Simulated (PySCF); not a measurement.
Hs⁷⁵⁺ (hassium, charge +75) across methods

[Ar] 3d10 4s2 4p3, high-spin 4S determinant. Calculation: PySCF 2.14, in an even-tempered Gaussian basis (17 s from 15 bohr⁻², ratio 2.5; 11 p from 19 bohr⁻², ratio 2.5; 7 d from 34 bohr⁻², ratio 2.5; 4 f from 87 bohr⁻², ratio 2.7; 4 g from 130 bohr⁻², ratio 2.7); no relativity, point nucleus.

```
 method   E (hartree)  mean ε 4s α (eV)  mean ε 4s β (eV)  mean ε 4p α (eV)  Σ⟨r²⟩ (bohr²)   ⟨S²⟩
 r2SCAN     -32202.49           -5901.3           -5868.7           -5758.1         0.7360  3.750
r2SCAN0     -32202.67           -5916.0           -5876.7           -5768.2         0.7360  3.750
 M06-2X     -32204.23           -5923.6           -5880.2           -5777.4         0.7358  3.750
    UHF  -32201.24745           -5958.8           -5898.3           -5797.1         0.7360  3.750
   PBE0     -32202.01           -5910.5           -5878.3           -5766.0         0.7357  3.750
    LDA     -32188.57           -5892.1           -5871.4           -5754.5         0.7358  3.750
    PBE     -32201.63           -5893.9           -5870.9           -5755.1         0.7357  3.750
```

A non-relativistic calculation at this Z misses sizeable relativistic shifts. Spin-orbit coupling, which splits the p, d and f shells strongly at this Z, is absent. Spin-orbit coupling is strong in this species (close to jj coupling), so the high-spin LS determinant is a model state, not a physical level.
